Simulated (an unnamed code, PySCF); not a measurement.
Reaction 2 R1 → P1 + 2 P2, each structure at its B3LYP-D3(BJ)/def2-TZVP stationary point, reached from a drawn start (curvature not checked).
R1: CH4 (SMILES C), charge 0, multiplicity 1.
P1, C2H4 (SMILES C=C) (charge 0, multiplicity 1, Z-matrix in Å and degrees):
```
C
C 1 1.3246
H 2 1.0833 1 121.73
H 1 1.0833 2 121.73 3 -180.00
H 2 1.0833 3 116.54 1 -180.00
H 1 1.0833 4 116.54 2 180.00
```
P2: H2 (SMILES [H][H]), charge 0, multiplicity 1.

| level | reaction energy (kcal/mol) | minus CCSD(T)/cc-pVQZ |
|---|---|---|
| BLYP/def2-TZVPP | 54.45 | -3.63 |
| BLYP-D3(BJ)/def2-TZVPP | 54.16 | -3.92 |
| revPBE/def2-TZVPP | 56.51 | -1.56 |
| revPBE-D3(BJ)/def2-TZVPP | 56.41 | -1.67 |
| revPBE-D4/def2-TZVPP | 56.24 | -1.84 |
| B97M-V/def2-TZVPP | 62.24 | 4.16 |
| B3LYP/def2-TZVPP | 58.28 | 0.20 |
| PBE0-D3(BJ)/def2-TZVPP | 62.82 | 4.74 |
| BHLYP/def2-TZVPP | 62.05 | 3.97 |
| BHLYP-D4/def2-TZVPP | 61.77 | 3.69 |
| M06-2X/def2-TZVPP | 58.07 | -0.01 |
| CAM-B3LYP-D4/def2-TZVPP | 60.83 | 2.75 |
| MP2/cc-pVQZ | 59.11 | 1.03 |
| CCSD(T)/cc-pVQZ | 58.08 | 0.00 |

 The comparison column counts from a level with limits of its own.

P less R. No zero-point or thermal terms.

Cores are frozen in the correlated methods.

Programs: unnamed code; PySCF for M06-2X and the D3/D4 terms. All values are computed, each at the level named.
